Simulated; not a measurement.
Results of a calculation; reference values are marked as such.
Numerical settings for the californium ion Cf10+, [Hg] 5f6 6p2. Level of theory: scalar-relativistic Kohn-Sham, r2SCAN, spin-unpolarised, spherical densities, finite nucleus; meta-GGA in the generalised Kohn-Sham scheme; Fermi nuclear charge, rms radius 5.84 fm (estimated from 0.836 A^(1/3) + 0.57 fm) (a radial shooting solver on a logarithmic mesh with Libxc functionals). The defaults (mesh step 0.008 in ln r, mesh end at 40 bohr or more with all orbitals vanishing there, Anderson mixing 0.5 over 9 steps, residual threshold near 1e-9 with the energy settled to 1e-9 hartree or 1e-11 of itself, here a cap of 54 iterations) give E = -32890.227 hartree and 5f at -152.69 eV in 11 iterations. Run on one thread of a shared host, so times are rough (Arm Neoverse V2): 0.14 s of CPU time, 0.14 s wall, 11 iterations on 2189 mesh points. Changes against that run (0 stands for a change within the tolerance of the run):

setting                    iterations  converged  E (mhartree)  e(5f) (meV)  CPU (s)
mesh step in ln r 0.12              4         no      diverged            -     0.01
mesh step in ln r 0.03             11        yes        -0.282      +0.0438     0.04
mesh step in ln r 0.003            12        yes             0      -0.0263     0.37
mesh end (bohr) 8                  11        yes             0            0     0.14
mesh end (bohr) 400                11        yes             0            0     0.14
residual threshold 1e-13           30        yes             0      -0.0868     0.23
residual threshold 0.001           11        yes             0            0     0.14
mixing 0.05                        15        yes             0      -0.0826     0.17
linear mixing, mixing 0.8          23        yes             0      -0.0699     0.26
linear mixing, mixing 0.2          54         no       +0.0125       -0.209     0.54
mixing history 3                   13        yes             0      -0.0848     0.15
iteration cap 5                     5         no         +31.6         -949     0.07

No run marked as converged misses the energy by more than 1 mhartree. A mesh that ends early acts as a hard wall.
